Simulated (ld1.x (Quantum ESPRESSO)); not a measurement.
**How hard is this hydrogen (H) PAW potential?**

H (Z = 1), PAW, made with ld1.x (Quantum ESPRESSO) 7.5 (PBEsol, non-relativistic). Core none, reference 1s1. Waves: 1s (bound): rcut 1.10, rcutus 1.30 bohr; 1s channel at 0.05 Ry: rcut 1.10, rcutus 1.30 bohr. Local part: all-electron potential smoothed inside 1.25 bohr (lloc = -1). Core correction: none. Augmentation charge: BESSEL, radius 1.15 bohr.

The pseudo-atom Hamiltonian at the reference potential is diagonalised in spherical Bessel functions j_l(qr) that vanish at 20 bohr, with q² up to the cutoff. All-electron valence levels (Ry): 1s -0.4654.

Question: How do the lowest levels (Ry) of each channel move with the cutoff, and are there ghosts?

Answer:

```json
{"cutoff (Ry)": "8", "s #1": "-0.4361", "s #2": "0.0126", "p #1": "0.0306", "d #1": "0.0772", "d #2": "0.1852", "f #1": "0.1193", "f #2": "0.2590", "Σ f·Δε (mRy)": "29.3"}
{"cutoff (Ry)": "10", "s #1": "-0.4474", "s #2": "0.0120", "p #1": "0.0306", "d #1": "0.0772", "d #2": "0.1852", "f #1": "0.1193", "f #2": "0.2590", "Σ f·Δε (mRy)": "17.9"}
{"cutoff (Ry)": "12", "s #1": "-0.4549", "s #2": "0.0117", "p #1": "0.0306", "d #1": "0.0772", "d #2": "0.1852", "f #1": "0.1193", "f #2": "0.2590", "Σ f·Δε (mRy)": "10.5"}
{"cutoff (Ry)": "15", "s #1": "-0.4596", "s #2": "0.0115", "p #1": "0.0306", "d #1": "0.0772", "d #2": "0.1852", "f #1": "0.1193", "f #2": "0.2590", "Σ f·Δε (mRy)": "5.8"}
{"cutoff (Ry)": "18", "s #1": "-0.4633", "s #2": "0.0113", "p #1": "0.0306", "d #1": "0.0772", "d #2": "0.1852", "f #1": "0.1193", "f #2": "0.2590", "Σ f·Δε (mRy)": "2.1"}
{"cutoff (Ry)": "21", "s #1": "-0.4644", "s #2": "0.0112", "p #1": "0.0306", "d #1": "0.0772", "d #2": "0.1852", "f #1": "0.1193", "f #2": "0.2590", "Σ f·Δε (mRy)": "1.0"}
{"cutoff (Ry)": "25", "s #1": "-0.4650", "s #2": "0.0112", "p #1": "0.0306", "d #1": "0.0772", "d #2": "0.1852", "f #1": "0.1193", "f #2": "0.2590", "Σ f·Δε (mRy)": "0.4"}
{"cutoff (Ry)": "30", "s #1": "-0.4653", "s #2": "0.0112", "p #1": "0.0306", "d #1": "0.0772", "d #2": "0.1852", "f #1": "0.1193", "f #2": "0.2590", "Σ f·Δε (mRy)": "0.1"}
{"cutoff (Ry)": "400", "s #1": "-0.4654", "s #2": "0.0112", "p #1": "0.0306", "d #1": "0.0772", "d #2": "0.1852", "f #1": "0.1193", "f #2": "0.2590", "Σ f·Δε (mRy)": "0.0"}
```

Result: no extra level below or beside the all-electron valence levels (s, p, d, f tested); 10 mRy is reached at 15 Ry and 1 mRy at 21 Ry.

Run time: the calculation behind this took 0.36 s of wall time on one thread (processor not recorded).
